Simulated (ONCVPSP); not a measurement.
## Before and after: ONCV potential for Ac (Z = 89)

ONCVPSP 4.0.1 input, shortened (lines: element, Z, core and valence counts, functional; n l f; lmax; l rc ep ncon nbas qcut; lloc lpopt rc5 dvloc0; l nproj debl; icmod fcfact rcfact), PBEsol, fully relativistic:

```
  Ac 89.00   13    5  -116133      upf
    1    0    2.00
    2    0    2.00
    2    1    6.00
    3    0    2.00
    3    1    6.00
    3    2   10.00
    4    0    2.00
    4    1    6.00
    4    2   10.00
    4    3   14.00
    5    0    2.00
    5    1    6.00
    5    2   10.00
    6    0    2.00
    6    1    6.00
    6    2    1.00
    7    0    1.50
    7    1    0.50
    3
    0    2.45    0.00    3    8    5.60
    1    3.70    0.00    5    9    3.30
    2    4.00    0.00    4    8    4.60
    3    3.30    0.05    3    7    3.50
    4    5    2.05    0.00
    0    2    3.40
    1    2    0.30
    2    2    0.40
    3    2    3.70
    3    4.50    1.15
```

Open shells are filled in proportion to 2j + 1.

In the f channel the program set the typed energies aside and used -0.012, 3.688 Ha (j = l + 1/2; the other j can differ).

All-electron outer shells of the reference configuration (PBEsol, scalar-relativistic, ld1.x):

```csv
shell,level (eV),outermost node (bohr),outermost maximum (bohr)
5d,-80.78,0.45,0.86
6s,-41.32,0.83,1.45
6p,-20.80,0.95,1.75
7s,-4.37,1.90,3.71
6d,-2.76,1.17,2.62
7p,-1.49,2.39,5.14
```

Change: p: qcut 2.4.

Cutoffs: the cutoffs (Ha) at which the residual kinetic energy of the hardest occupied pseudo-wave falls to 1 and 0.1 mHa per electron; they do not see the model core or the augmentation charge, which bear on the density cutoff. Errors are all-electron minus pseudo energies relative to the spin-unpolarised reference configuration.

Problem. Predict the effect on cutoff, ghosts and configuration errors.

Solution. The potential gets harder (9.9 Ha and 12 Ha → 14 Ha and 19 Ha); of the 3 tests that both files solve, the error grows in 1 and shrinks in 0 by more than 15 % and 0.3 meV (median size 0.3 → 0.3 meV); neither file shows a bound ghost.

| quantity | base | changed |
| --- | --- | --- |
| cutoff, loose | 9.9 Ha | 14 Ha |
| cutoff, tight | 12 Ha | 19 Ha |
| loose cutoff by channel | s 9.9 Ha, p 4.4 Ha, d 4.4 Ha | s 9.9 Ha, p 14 Ha, d 4.4 Ha |
| bound ghosts | none | none |
| GHOST(+) flags under 300 eV | s at 77.2 eV, f7/2 at 108.7 eV, f5/2 at 109.0 eV | p1/2 at 62.5 eV, s at 77.2 eV, f7/2 at 108.7 eV, f5/2 at 109.0 eV, p3/2 at 136.9 eV |
| tests with a reliable result | 3 of 4 | 3 of 4 |
| error for 6s2 6p6 6d1 7s2 7p0, meV [ΔE -1.40 eV] | -0.1 | -0.1 |
| error for 6s2 6p6 6d1 7s1 7p0, meV [ΔE 4.90 eV] | -0.3 | -0.3 |
| error for 6s2 6p6 6d1 7s0 7p0, meV [ΔE 16.13 eV] | -1.5 | -3.5 |
| s: phases at 2.48 bohr within 0.05 rad from the reference energy up to (Ha; the scan ends near 5) | 2.7 | 2.7 |
| p3/2: phases at 3.75 bohr within 0.05 rad from the reference energy up to (Ha; the scan ends near 5) | 1.6 | 2.2 |
| p1/2: phases at 3.75 bohr within 0.05 rad from the reference energy up to (Ha; the scan ends near 5) | 1.7 | 1.7 |
| d5/2: phases at 4.06 bohr within 0.05 rad from the reference energy up to (Ha; the scan ends near 5) | 2.1 | 2.1 |
| d3/2: phases at 4.06 bohr within 0.05 rad from the reference energy up to (Ha; the scan ends near 5) | 2.1 | 2.1 |
| f7/2: phases at 3.35 bohr within 0.05 rad from the reference energy up to (Ha; the scan ends near 5) | 0.0 | 0.0 |
| f5/2: phases at 3.35 bohr within 0.05 rad from the reference energy up to (Ha; the scan ends near 5) | 0.0 | 0.0 |
| rms error of d²Exc/dni dnj with the model core, mHa | 3.49 | 3.45 |

Base: The cutoffs count occupied waves only; projector 2 of the f channel, the hardest unoccupied one, needs 27 Ha at the loose tolerance.

Run times: of two timed runs behind this, the shorter took 16 s of wall time and the longer 18 s, on one thread (processor not recorded).
